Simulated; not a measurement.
Species: H3AlNO, SMILES `[NH2][Al-][OH]` (charge -1, multiplicity 3).

Question: Give a relaxed geometry from PBE0-D3(BJ)/def2-TZVPD.

Answer: Several could match; the one computed here: the end point of this relaxation (other conformers can exist; outside a Z-matrix the atoms follow the SMILES, hydrogens last).
Z-matrix (Å, degrees):
```
Al
O 1 1.7719
H 2 0.9572 1 109.89
N 1 1.8559 2 120.12 3 99.93
H 4 1.0107 1 116.21 2 124.84
H 4 1.0108 5 108.05 1 -133.59
```
